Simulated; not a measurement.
The table gives one normalised radial function P(r) = r R(r) (large component) of Ra4+ in [Xe] 4f14 5d9 6s2 6p4 7s1 (r in bohr). All-electron calculation, Dirac Kohn-Sham, LDA (Slater exchange, Perdew-Wang correlation), spin-unpolarised, spherical densities, finite nucleus; open shells fill j = l - 1/2 first; Fermi nuclear charge, rms radius 5.7211 fm. Program: a radial shooting solver on a logarithmic mesh with Libxc functionals.

| r | P |
|---|---|
| 0.001235 | 0.0333 |
| 0.001965 | 0.0439 |
| 0.003125 | 0.0548 |
| 0.00497 | 0.0620 |
| 0.007904 | 0.0578 |
| 0.01257 | 0.0309 |
| 0.01999 | -0.0248 |
| 0.0318 | -0.0850 |
| 0.05098 | -0.0728 |
| 0.08108 | 0.0598 |
| 0.129 | 0.1237 |
| 0.2051 | -0.0972 |
| 0.3262 | -0.1266 |
| 0.5188 | 0.2423 |
| 0.825 | -0.0033 |
| 1.312 | -0.4023 |
| 2.087 | 0.2504 |
| 3.319 | 0.6794 |
| 5.321 | 0.2065 |
| 8.463 | 0.0083 |

Which n and l does it have? It may be an empty orbital.

Answer. n = 7, l = 0: the number of nodes gives n - l - 1 = 6, the rise at small r points to l (this Dirac orbital starts outside the nucleus as r^gamma with gamma = sqrt((l + 1)^2 - (Z/c)^2) = 0.77; the j = 1/2 orbital of l + 1 starts with the same power, but with a smaller coefficient, and then steepens), and the extent must fit the shell. The curve is that of 7s1/2. 7s1/2: eigenvalue -29.997 eV, 6 radial nodes at r = 0.0167, 0.0679, 0.174, 0.384, 0.823, 1.83 bohr, <r> = 3.22 bohr, 90 % of the charge inside 4.47 bohr.

The run behind this took 0.19 s on one thread (processor not recorded).
